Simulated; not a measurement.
Reactions of AlFH4OSi (`O[SiH](F)[AlH2]`).

Isolated molecules relaxed with PBE0-D4/def2-TZVP; ΔE leaves out vibrations. CCSD(T)/CBS adds triple-zeta CCSD(T) − MP2 to the extrapolated MP2 energy (def2 sets, frozen cores). This one scheme is used for every species. DFT in def2-TZVPP. For Ge outer-core shells are correlated without core-valence functions, which leaves a few kJ/mol of doubt a bond. Scalar relativity is left out up to krypton. Each species was taken in one conformer, which may not be the lowest. Close contacts that the SMILES don't draw, and that count in the energies: Cl···Al 2.51 Å in `F[SiH]([AlH2])[AlH][Cl]`.

| reaction | CCSD(T)/CBS(def2) (eV) |
| --- | --- |
| `O[SiH](F)[AlH2]` + `N[CH](F)[AlH][OH]` → `N[C@@H](F)[Si@@H](O)F` + `[OH][AlH][AlH2]` | ? |
| `O[SiH](F)[AlH2]` + H₂O → `[OH][AlH2]` + `O[SiH2]F` | -1.62 |
| `O[SiH](F)[AlH2]` + `BC` → `C[BH][AlH2]` + `O[SiH2]F` | 0.18 |
| `O[SiH](F)[AlH2]` + `C[SiH2]BS` → `O[SiH2][AlH2]` + `C[SiH2]B(F)S` | 0.36 |
| `O[SiH](F)[AlH2]` + `[SH][GeH3]` → `O[SiH](F)[S][GeH3]` + `[AlH3]` | -0.92 |
| `O[SiH](F)[AlH2]` + `C=C=C=N` → `C=C=C=[N][AlH2]` + `O[SiH2]F` | -1.37 |
| `O[SiH](F)[AlH2]` + `O[SiH2][AlH][Cl]` → `F[SiH]([AlH2])[AlH][Cl]` + `O[SiH2]O` | ? |

Problem. Fill in the missing values. (An estimate is asked.)

Solution. The calculation gave: `O[SiH](F)[AlH2]` + `N[CH](F)[AlH][OH]` → `N[C@@H](F)[Si@@H](O)F` + `[OH][AlH][AlH2]`: -0.30 eV; `O[SiH](F)[AlH2]` + `O[SiH2][AlH][Cl]` → `F[SiH]([AlH2])[AlH][Cl]` + `O[SiH2]O`: -0.38 eV.

Largest T1 diagnostic: 0.016, for `C=C=C=[N][AlH2]`.

Wall times of runs on species here (3 to 11 atoms): PBE0-D4/def2-TZVPP single point (20 runs), 0.2 to 4.4 s each; PBE0-D4/def2-TZVP relaxation (20 runs), 0.8 to 84 s each; CCSD(T)/def2-TZVPP single point (20 runs), 0.3 s to 4.9 min each; PBE0-D4/def2-TZVP vibrational analysis (18 runs), 0.8 s to 2.8 min each. They ran on 2 to 4 threads of various AMD EPYC, Arm Neoverse and Intel Xeon processors (where recorded). Some hosts were shared with other jobs. The program was a development build.
